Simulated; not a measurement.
Species: Fr24+. Configuration: [Kr] 4d10 4f14 5s2 5p1. Calculated with a radial shooting solver on a logarithmic mesh with Libxc functionals: Dirac Kohn-Sham, relativistic LDA (MacDonald-Vosko exchange, VWN5 correlation), spin-unpolarised, spherical densities, finite nucleus; open shells fill j = l - 1/2 first; Fermi nuclear charge, rms radius 5.6951 fm.

Radial electron density D(r) = 4 pi r^2 rho(r):

r (bohr)  D(r) (e/bohr)
0.00189           38.83
0.002165          45.70
0.002461          52.93
0.00282           61.39
0.003205          70.00
0.003672          79.69
0.004173          89.08
0.004781          99.01
0.005434          107.9
0.006225          116.4
0.007075          122.9
0.008106          127.9
0.009213          130.2
0.01056           130.1
0.012             127.8
0.01374           123.7
0.01562           119.3
0.0179            115.7
0.02034           114.9
0.0233            118.3
0.02649           125.7
0.03035           137.3
0.03449           149.6
0.03951           160.3
0.04491           164.9
0.05145           162.0
0.05848           152.8
0.067             140.6
0.07614           132.6
0.08724           132.7
0.09915           141.1
0.1136            152.7
0.1291            157.3
0.1479            148.9
0.1681            129.8
0.1926            107.3
0.2189            94.91
0.2508            95.48
0.285             103.2
0.3266            107.3
0.3712            99.82
0.4252            80.63
0.4833            58.54
0.5537            37.83
0.6293            23.70
0.721             13.76
0.8195            7.642
0.9388            3.528
1.067             1.390
1.222            0.3921
1.389           0.08768
1.592           0.01229
1.809          0.001297

D(r) has 4 maxima, at r = 0.00982, 0.0460, 0.128, 0.321 bohr, and minima at 0.0197, 0.0812, 0.232 bohr, inside which lie 2.05, 10.96, 30.35 electrons.

Run time: the run behind this took 0.14 s on one thread (processor not recorded).
